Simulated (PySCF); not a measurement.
## Continuum solvent and chemical shifts

Geometry:
```tsv
atom	x (Å)	y (Å)	z (Å)
C1	-1.159	0.689	1.116
C2	-0.885	-0.125	-0.152
C3	-0.703	0.822	-1.343
C4	-2.043	-1.089	-0.420
Si5	0.710	-1.140	0.101
C6	2.133	-0.103	0.807
N7	2.409	1.080	0.007
H8	-2.102	1.253	1.011
H9	-1.259	0.047	2.007
H10	-0.356	1.419	1.304
H11	-0.527	0.267	-2.279
H12	-1.614	1.431	-1.486
H13	0.146	1.503	-1.180
H14	-2.220	-1.769	0.429
H15	-1.862	-1.709	-1.314
H16	-2.978	-0.527	-0.595
H17	1.128	-1.741	-1.210
H18	0.458	-2.260	1.067
H19	3.003	-0.774	0.980
H20	1.802	0.212	1.812
H21	3.163	1.630	0.413
H22	2.717	0.819	-0.928
```

GIAO PBE0/pcSseg-1 in PySCF on one PBE0-D3(BJ)/def2-SVP conformer, non-relativistic, equivalent nuclei averaged. Solvents enter as an IEF-PCM continuum (benzene with ε = 2.3, chloroform with ε = 4.7) around the gas-phase geometry. Shifts are referred to TMS computed in the same medium.

Gas phase, δ in ppm: C6 29.1, C1/C3/C4 28.7, C2 17.8, Si5 -20.4, H17/H18 3.82, H19/H20 2.56, H8/H9/H10/H11/H12/H13/H14/H15/H16 1.16, H21/H22 0.13. Dipole moment 1.32 D.

Question: How does each δ change in the continuum?

Answer: 
```tsv
atoms	environment	Δδ, benzene	Δδ, chloroform
C6	sp3 CH2 bonded to N and Si	+0.2	+0.4
C1/C3/C4	methyl carbon	+0.2	+0.4
C2	fully substituted sp3 carbon bonded to Si	+0.4	+0.7
Si5	silicon bonded to 2 C, 2 H	+0.2	+0.3
H17/H18	hydrogen on a silicon bonded to 2 C	-0.06	-0.09
H19/H20	hydrogen on an sp3 CH2 bonded to N and Si	+0.03	+0.04
H8/H9/H10/H11/H12/H13/H14/H15/H16	hydrogen on a methyl carbon	-0.01	-0.02
H21/H22	hydrogen on an amine nitrogen	+0.16	+0.26
```

Changes are relative to the gas phase. The dipole moment becomes 1.44 D in benzene, 1.50 D in chloroform.

Question: Which nuclei move most (in ppm), and what does the model miss?

Answer: C2 (fully substituted sp3 carbon bonded to Si, +0.7 ppm) in chloroform. A continuum only polarises the solute; specific hydrogen bonds, the anisotropy of aromatic solvents and changes of geometry or conformer are outside it.

Timing: 3 timed runs behind this (PBE0/pcSseg-1 NMR shielding; inputs of 22 atoms) took 61 to 66 s of wall time each, on one thread of Arm Neoverse N1. The hosts were shared, so the times are rough.
